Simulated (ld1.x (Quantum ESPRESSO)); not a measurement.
## Pu PAW: all-electron and pseudo phase curves

- Element: plutonium
- Generator: ld1.x (Quantum ESPRESSO) 7.5
- Type: PAW
- Functional: BLYP
- Relativity: scalar-relativistic
- Frozen core: [Xe] 4f14 5d10
- Valence charge: 16
- Reference configuration: 5f6 6s2 6p6 6d0 7s1.75 7p0.25
- Partial waves: 6s (bound): rcut 2.00, rcutus 2.50 bohr; 7s (bound): rcut 2.00, rcutus 2.50 bohr; 6p (bound): rcut 2.45, rcutus 3.05 bohr; 7p (bound): rcut 2.45, rcutus 3.05 bohr; 6d (bound, empty): rcut 2.85, rcutus 3.65 bohr; 6d channel at 0.7 Ry: rcut 2.85, rcutus 3.65 bohr; 5f (bound): rcut 1.30, rcutus 1.56 bohr; 5f channel at 0.3 Ry: rcut 1.30, rcutus 1.56 bohr
- Local potential: all-electron potential smoothed inside 1.95 bohr (lloc = -2)
- Core correction: Bessel-smoothed model core inside 1.25 bohr
- Augmentation charge: BESSEL, radius 1.45 bohr

The phase is arctan(r·u′/u) with u = r·R(r), unwrapped; energies in Ry, scanned from -6 to 5 Ry. A pole is an energy at which the radial function vanishes at the test radius. The pseudo phase is shifted by a multiple of π to meet the all-electron one at the reference energy, and phase errors are pseudo minus all-electron; the curves can meet again beyond the range given. Levels narrower than the energy grid can be missing from the lists of poles.

| channel | radius (bohr) | reference energy (Ry) | poles, all-electron | poles, pseudo | unbroken range about the reference energy with phases within 0.05 rad | phase error 1 Ry above the reference energy (rad) |
| --- | --- | --- | --- | --- | --- | --- |
| s | 3.96 | -0.30 | -3.60, 0.55, 4.63 | -3.60, 0.55, 3.49 | below 1.7 | -0.002 |
| p | 3.96 | -0.08 | -1.63, 1.57 | -1.63, 1.60 | below 2.9 | +0.003 |
| d | 3.96 | -0.11 | 0.25, 3.24 | -5.69, 0.25, 3.06 | -5.6 to 1.4 | -0.000 |
| f | 3.96 | -0.16 | -0.13, 2.15 | -0.13, 2.15 | the whole range | -0.000 |

The ghost test of this file was not conclusive. Its overlap operator is not positive definite in a basis up to 400 Ry (lowest eigenvalue p -0.05, d -0.34), so the file is unfit for use: the generalised eigenproblem breaks down once the basis is large enough, and its test numbers describe a broken file.

Phases in the s channel:

```json
{"E (Ry)": "-6.00", "all-electron": "1.463", "pseudo": "1.463"}
{"E (Ry)": "-5.48", "all-electron": "1.457", "pseudo": "1.457"}
{"E (Ry)": "-4.96", "all-electron": "1.450", "pseudo": "1.450"}
{"E (Ry)": "-4.44", "all-electron": "1.442", "pseudo": "1.442"}
{"E (Ry)": "-3.92", "all-electron": "1.432", "pseudo": "1.432"}
{"E (Ry)": "-3.40", "all-electron": "-1.718", "pseudo": "-1.718"}
{"E (Ry)": "-2.88", "all-electron": "-1.736", "pseudo": "-1.736"}
{"E (Ry)": "-2.36", "all-electron": "-1.759", "pseudo": "-1.759"}
{"E (Ry)": "-1.84", "all-electron": "-1.795", "pseudo": "-1.795"}
{"E (Ry)": "-1.32", "all-electron": "-1.864", "pseudo": "-1.864"}
{"E (Ry)": "-0.80", "all-electron": "-2.069", "pseudo": "-2.069"}
{"E (Ry)": "-0.28", "all-electron": "-3.745", "pseudo": "-3.745"}
{"E (Ry)": "0.24", "all-electron": "-4.605", "pseudo": "-4.606"}
{"E (Ry)": "0.76", "all-electron": "-4.760", "pseudo": "-4.763"}
{"E (Ry)": "1.28", "all-electron": "-4.867", "pseudo": "-4.877"}
{"E (Ry)": "1.80", "all-electron": "-5.051", "pseudo": "-5.122"}
{"E (Ry)": "2.32", "all-electron": "-6.097", "pseudo": "-7.012"}
{"E (Ry)": "2.84", "all-electron": "-7.505", "pseudo": "-7.689"}
{"E (Ry)": "3.36", "all-electron": "-7.712", "pseudo": "-7.828"}
{"E (Ry)": "3.88", "all-electron": "-7.791", "pseudo": "-7.938"}
{"E (Ry)": "4.40", "all-electron": "-7.837", "pseudo": "-8.356"}
{"E (Ry)": "4.92", "all-electron": "-7.873", "pseudo": "-10.725"}
```

The calculation behind this needed 4.6 s of wall time on one thread (processor not recorded).
